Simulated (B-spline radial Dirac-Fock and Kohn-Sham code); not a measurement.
**Core and valence levels of Th⁴¹⁺**

System: Th⁴¹⁺, configuration [Kr] 4d10 4f3; nuclear rms radius 5.7848 fm (A = 232).

Level of theory: Dirac-Fock ΔSCF + Breit + QED; a radial atomic solver. No correlation. Energies are counted from the vacuum level.

All terms are in eV, carry their sign (relaxation lowers the binding energy) and add up to the binding energy; ⟨r⟩ is the mean radius of the orbital in the initial state.

```
  subshell  −ε (Koopmans)  relaxation    Gaunt  retardation      QED  binding energy  ⟨r⟩ (bohr)
    K (1s)       112140.3      -76.04  -492.57        47.45  -236.88        111382.3       0.014
   L1 (2s)        22343.6      -35.53   -60.23         4.72   -38.64         22213.9       0.058
L2 (2p1/2)        21564.1      -41.06  -101.24         9.99    -2.64         21429.2       0.048
L3 (2p3/2)        18127.2      -35.55   -65.44        15.30    -4.93         18036.6       0.057
   M1 (3s)         6932.1      -12.28   -12.55         1.00    -9.21          6899.1       0.151
M2 (3p1/2)         6581.8      -13.51   -20.71         1.72    -0.92          6548.4       0.142
M3 (3p3/2)         5776.4      -11.37   -13.19         3.18    -1.35          5753.6       0.160
M4 (3d3/2)         5225.0      -14.08    -9.44         0.89     0.62          5203.0       0.138
M5 (3d5/2)         5061.1      -13.30    -6.79         0.97     0.21          5042.2       0.143
   N1 (4s)         2888.0       -2.30    -3.72         0.35    -2.74          2879.6       0.316
N2 (4p1/2)         2728.8       -2.45    -5.94         0.54    -0.26          2720.7       0.313
N3 (4p3/2)         2489.4       -1.95    -3.72         0.98    -0.40          2484.3       0.341
N4 (4d3/2)         2234.6       -2.20    -2.48         0.29     0.17          2230.3       0.331
N5 (4d5/2)         2187.2       -2.01    -1.74         0.32     0.05          2183.9       0.340
 N6,7 (4f)         1887.3       -2.47    -0.39         0.08     0.13          1884.7       0.316
```

For the deepest level, K (1s), the Breit terms make up -0.400 % of the binding energy, QED -0.213 % and orbital relaxation -0.068 %.

Going to the tabulated ground configuration of the next ion removes an electron from N6,7 (4f), computed at 1884.7 eV. NIST lists 1910 ± 100 eV as the ionisation energy of this species (theoretical), +25.29 eV from the computed value, within the stated uncertainty.
